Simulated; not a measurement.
`C[SiH2]N(C)C` + `BNC` → `BN(C)[SiH2]C` + `CNC`  (ligand exchange at the Si–N bond)

Computed with an electronic-structure code on PBE0-D4/def2-TZVP structures; ΔE is electronic, products minus reactants. CCSD(T)/CBS adds triple-zeta CCSD(T) − MP2 to the extrapolated MP2 energy (def2 sets, frozen cores). One conformer a species, not always the lowest.

| species | MP2/def2-QZVPP energy (Eh) |
| --- | --- |
| `C[SiH2]N(C)C` | -464.43651 |
| `BNC` | -121.10536 |
| `BN(C)[SiH2]C` | -450.62194 |
| `CNC` | -134.91716 |

Work out ΔE.

ΔE = (-450.62194) + (-134.91716) − (-464.43651) − (-121.10536) = 0.00277 Eh = +1.7 kcal/mol. CCSD(T)/CBS gives +1.6 kcal/mol.

Largest T1 diagnostic among the species: 0.012.

At CCSD(T), def2-SVP lies +1.1 kcal/mol from the extrapolated value and def2-TZVPP +0.0 kcal/mol. Leaving LDA and LC-ωPBE aside and taking each functional with its dispersion term where it has one, the values, not all of them listed here, spread over 0.6 kcal/mol, from PBE-QIDH to CAM-B3LYP-D4. LDA lies +1.0 kcal/mol from PBE without D4.

Wall-clock times of runs on species here: PBE0-D4/def2-TZVP vibrational analysis (4 runs), 28 s to 3.4 min each. They ran on 2 to 4 threads of AMD EPYC 7R13 or Arm Neoverse V2 (where recorded), plus one NVIDIA H100 GPU for one of the runs. Some shared hosts and GPUs; development build.
